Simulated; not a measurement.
Trend from Li+ to Fr+: ionisation energy by Delta-SCF between NIST ground configurations, and size. Calculated with a radial shooting solver on a logarithmic mesh with Libxc functionals: scalar-relativistic Kohn-Sham, PBEsol, spin-polarised, spherical densities, point nucleus; open shells are filled with parallel spins first (spin-orbit coupling, left out, can overturn this in heavy ions).

species,configuration,IE (eV),NIST (eV),kind,-e(HOMO) (eV),r at 0.001 e/bohr^3 (bohr)
Li+,[He],74.742,75.640,theory,59.844 (1s),1.86
K+,[Ar],31.574,31.625,exp.,24.829 (3p),3.31
Rb+,[Kr],27.361,27.290,exp.,21.642 (4p),3.63
Cs+,[Xe],23.480,23.157,exp.,18.685 (5p),4.03
Fr+,[Rn],21.912,22,semi-emp.,17.448 (6p),4.19

Reference values: NIST Atomic Spectra Database (exp. = measured, semi-emp. = semi-empirical, theory = theoretical value adopted there). Open shells are spherical and high-spin; term and fine-structure splittings are not resolved. Spin-orbit splitting is averaged out at the scalar-relativistic level. Nuclear size, the Breit interaction and QED, all absent here, shift the 1s and 2s values of heavy ions.

Time and hardware: 10 timed runs behind this needed 0.05 to 0.42 s of wall time each (median 0.23 s), on one thread (processor not recorded).
